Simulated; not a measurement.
Input (RI-MP2/def2-QZVPPD):
A basis named .json is the Basis Set Exchange file of that set.

Input:
```yaml
crystal:
  periodic: [false, false, false]
  atoms:
    - {symbol: Sn, position_ang: [0.00019442, -0.00062559, -0.09401605]}
    - {symbol: H, position_ang: [0.38164480, 0.04040989, 2.35103559]}
    - {symbol: H, position_ang: [-0.39136591, -0.00913060, 2.34976667]}
basis:
  gaussian:
    orbitals: def2-QZVPPD.json
    fitting: {mean_field: def2-universal-jkfit, correlation: def2-QZVPPD-RIFIT.json}
total_charge: 3
magnetization: {spin_polarized: true, initial_magnetization: 1}
correlation: {method: mp2, electrons: outside_noble_gas}
```

Output:

```
Functional definition: HF
integrals: 0.07 GiB planned
254 factors; integrals over basis functions are off by at most 2.2e0 eV
422 factors; integrals over basis functions are off by at most 7.7e-1 eV
mean field: 0.27 GiB planned
mean field evaluation 1: about -5788.2229 eV, gradient 1.3e1 eV
mean field evaluation 2: about -5789.3333 eV, gradient 6.4e0 eV
mean field evaluation 4: about -5789.6522 eV, gradient 1.9e0 eV
mean field evaluation 8: about -5789.9356 eV, gradient 1.0e-1 eV
mean field -5789.93586663 eV, -212.7762185391 hartree, gradient 6.6e-7 eV, S^2 0.817752; 0 other end points of the search recorded, 0 dependent functions left out
9 core orbitals not correlated
reference -5789.93586663 eV, -212.7762185391 hartree; 2, 1 occupied and 143, 144 virtual orbitals, 422 factors
second order -0.82198127 eV of doubles, -0.00000000 eV of singles
Total energy: -5790.75784790 eV, -212.8064257937 hartree
```
